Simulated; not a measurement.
Reaction (silylene formation by 1,1-elimination): `CC(=O)O[SiH2]Cl` → acetic acid + `[SiH]Cl`

Computed with an electronic-structure code on PBE0-D4/def2-TZVP structures; ΔE is electronic, products minus reactants. CCSD(T)/CBS adds triple-zeta CCSD(T) − MP2 to the extrapolated MP2 energy (def2 sets, frozen cores). This one scheme is used for every species. Functionals use def2-TZVPP. Each species was taken in one conformer, which may not be the lowest.

CCSD(T)/CBS gives +68.1 kcal/mol.

**Question.** Another level gave +66.4 kcal/mol. Which?
A. PBE-QIDH/def2-TZVPP
B. BHLYP-D4/def2-TZVPP
C. r2SCAN0-D4/def2-TZVPP
D. CCSD/def2-TZVPP

**Answer.** D. CCSD/def2-TZVPP 66.4, PBE-QIDH 71.0, BHLYP-D4 69.9, r2SCAN0-D4 72.1 kcal/mol.

Largest T1 diagnostic among the species: 0.015.

From BLYP to BHLYP (50 % exact exchange), in def2-TZVPP and without D4, ΔE moves by +10.3 kcal/mol. The D4 term adds +3.6 kcal/mol with B3LYP and +2.0 kcal/mol with PBE0; it sums over pairs of atoms, weighted by their polarisabilities, and B3LYP, whose exchange is more repulsive, gets the larger term. At CCSD(T), def2-SVP lies −5.5 kcal/mol from the extrapolated value and def2-TZVPP −1.2 kcal/mol.

B3LYP here is the variant with VWN-RPA as its local correlation; programs differ in this.

CCSD(T)/CBS has its own doubt, a few kJ/mol and more with outer-core shells, so smaller differences from it don't rank the levels.

Wall-clock times of runs on species here (3 to 11 atoms): PBE0-D4/def2-TZVPP single point (3 runs), 0.91 to 4.1 s each; CCSD(T)/def2-SVP single point (3 runs), 0.55 to 9 s each; CCSD(T)/def2-TZVPP single point (3 runs), 2.2 s to 5.4 min each; PBE0-D4/def2-TZVP vibrational analysis (3 runs), 11 s to 3.6 min each. They ran on 2 to 4 threads of Arm Neoverse V2 (where recorded). Some hosts were shared, and the program was a development build.
